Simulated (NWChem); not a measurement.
```tsv
	SMILES	formula	geometry optimised at
A	Cl[TeH]	HTeCl	PBE0/def2-SVP
B	B(Cl)F	BHClF	PBE0/def2-SVP
C	[Mg]([GeH3])[NH2]	MgGeNH5	PBE-D3(BJ)/def2-SVP
D	[F][AlH][I]	AlHIF	PBE0/def2-SVP
```

Task: Rank by vertical ionisation energy (ΔSCF), lowest first, as NWChem gives it at B3LYP/def2-SVPD; def2 core potentials past Kr. Flexible species stand in one conformer each, which need not be the lowest.

Result: C (8.58 eV), A (9.00 eV), D (10.45 eV), B (12.33 eV)
